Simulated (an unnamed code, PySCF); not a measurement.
Gas-phase reaction (SMILES): [CH3][Ge]([CH3])([CH3])[CH3] + F (HF) -> [CH3][Ge]([CH3])([CH3])[F] [fluoro(trimethyl)germane] + C (CH4); hydrogen fluoride cleaves one Ge-C bond, a model of a ligand-exchange step.

Geometries: B3LYP-D3(BJ)/def2-TZVP minima from the unnamed code. Cores are frozen in the correlated levels unless marked. Spin-orbit coupling is left out. The frozen core is the preceding noble-gas configuration, with the filled d and f shells of earlier blocks. Non-relativistic. CBS(X,Y): correlation extrapolated as X^-3; Hartree-Fock from the larger set. Thermal terms are rigid-rotor harmonic-oscillator values from B3LYP-D3(BJ) frequencies (unnamed code or PySCF) at 298.15 K and 1 atm. 1 Eh = 627.5095 kcal/mol.

| species | E, CCSD(T)/CBS(cc-pVTZ,cc-pVQZ) (unnamed code) (Eh) | E, wB97X-V/def2-TZVPD (unnamed code) (Eh) | H - E (Eh) |
|---|---|---|---|
| [CH3][Ge]([CH3])([CH3])[CH3] | -2234.98361 | -2236.50800 | 0.15652 |
| F (HF) | -100.39146 | -100.45520 | 0.01259 |
| [CH3][Ge]([CH3])([CH3])[F] | -2294.95877 | -2296.48921 | 0.12154 |
| C (CH4) | -40.45816 | -40.51531 | 0.04840 |

Work out ΔE and ΔH at 298.15 K at the first level, then ΔH at the second.


1. ΔE = [(-2294.95877) + (-40.45816)] - [(-2234.98361) + (-100.39146)] = -0.04186 Eh = -26.3 kcal/mol at CCSD(T)/CBS(cc-pVTZ,cc-pVQZ).
2. The terms H - E add up to 0.00083 Eh, so ΔH = (-0.04186 + (0.00083))×627.5095 = -25.7 kcal/mol.
3. At wB97X-V/def2-TZVPD the same steps give ΔE = -25.9 and ΔH = -25.4 kcal/mol, a shift of +0.3 from the first level.
4. These values are not checked against measurement here, since the tables used lack a sound gas-phase enthalpy of formation for at least one species.
